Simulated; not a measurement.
The same ligand exchange along the group F, Cl, Br.

Computed with an electronic-structure code on PBE0-D4/def2-TZVP structures; ΔE is electronic, products minus reactants. CCSD(T)/CBS adds triple-zeta CCSD(T) − MP2 to the extrapolated MP2 energy (def2 sets, frozen cores). This one scheme is used for every species. DFT in def2-TZVPP. For Br, Ge outer-core shells are correlated without core-valence functions, which leaves a few kJ/mol of doubt a bond. Scalar relativity is left out up to krypton.

```
                                                                 reaction  ωB97M-V (kJ/mol)  B2PLYP (kJ/mol)  CCSD(T)/CBS(def2) (kJ/mol)
  `C=[C](F)[GeH3]` + `[SiH3]N[SiH3]` → `[SiH3][N]([SiH3])[GeH3]` + `C=CF`               -29              -27                         -32
`C=[C](Cl)[GeH3]` + `[SiH3]N[SiH3]` → `[SiH3][N]([SiH3])[GeH3]` + `C=CCl`               -23              -22                         -24
`C=[C]([GeH3])Br` + `[SiH3]N[SiH3]` → `[SiH3][N]([SiH3])[GeH3]` + `C=CBr`               -21              -19                         -21
```

Largest T1 diagnostic: 0.012, for `C=[C](F)[GeH3]`.

Wall times of runs on species here (6 to 13 atoms): PBE0-D4/def2-TZVPP single point (8 runs), 0.6 to 5 s each; PBE0-D4/def2-TZVP vibrational analysis (7 runs), 15 s to 4 min each. They ran on 2 to 4 threads of various Arm Neoverse and Intel Xeon processors (where recorded). Some hosts were shared, so the times are rough. The program was a development build.
